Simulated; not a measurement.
The gradient vanishes at this geometry of C2H5AlO (drawn as C=[CH][AlH][OH]) (point group Cs).

```xyz
9

C     -1.4410    -0.9050    -0.3964
C     -0.7202    -0.0388     0.3212
Al     1.1150     0.2935    -0.2047
O      2.1450     1.3664     0.6126
H     -1.0233    -1.4216    -1.2592
H     -2.4777    -1.1475    -0.1688
H     -1.2188     0.4311     1.1690
H      1.7261    -0.4548    -1.4540
H      1.8949     1.8767     1.3803
```
Charge 0, spin multiplicity 1.

**Question.** Minimum or saddle, according to PBE0/def2-TZVP, restricted?

**Answer.** Minimum. Harmonic wavenumbers (cm⁻¹): 81, 136, 279, 344, 438, 530, 575, 653, 689, 861, 1001, 1016, 1065, 1284, 1439, 1642, 1952, 3106, 3126, 3183, 3966. Another start of this set ends 0.40 kcal/mol lower at this level (same bonds; that end against this one: another conformation, C–Al–O–H torsions 180° against 0°; Cs). The multiplicity was held at 1; other spin states were not compared, and one may lie lower.
